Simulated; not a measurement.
The numbers below are computed, except where a source is named.
Cm, configuration [Rn] 5f7 6d1 7s2.

Level of theory: scalar-relativistic Kohn-Sham, Slater X-alpha with alpha = 1.015, spin-unpolarised, spherical densities, finite nucleus; Fermi nuclear charge, rms radius 5.8153 fm (a radial shooting solver on a logarithmic mesh with Libxc functionals).

Energy parts (eV):
part                   energy
total              -855257.37
kinetic            1023252.27
electron-nucleus  -2175794.76
Hartree             317517.90
exchange            -20232.79

Orbitals (lengths in bohr, moments of r in powers of bohr; r(max) is where P^2 peaks):
orbital,occ.,eigenvalue (eV),r(max)
1s,2,-129199.9,0.007501
2s,2,-24658.21,0.04509
2p,6,-20209.87,0.03897
3s,2,-6343.986,0.1278
3p,6,-5118.836,0.1315
3d,10,-4122.787,0.1076
4s,2,-1673.460,0.2836
4p,6,-1272.087,0.3047
4d,10,-891.5303,0.3068
4f,14,-496.8374,0.2635
5s,2,-386.6313,0.5805
5p,6,-258.7638,0.6460
5d,10,-130.2237,0.7217
5f,7,-12.3970,0.8892
6s,2,-60.7478,1.214
6p,6,-29.6119,1.453
6d,1,-3.7065,2.101
7s,2,-5.6261,3.078

The highest occupied level is 6d at -3.706 eV. The electron density at the nucleus is 9.668e+06 e/bohr^3 (large components only).

Cost: the run behind this needed 0.16 s of wall time on one thread (processor not recorded).
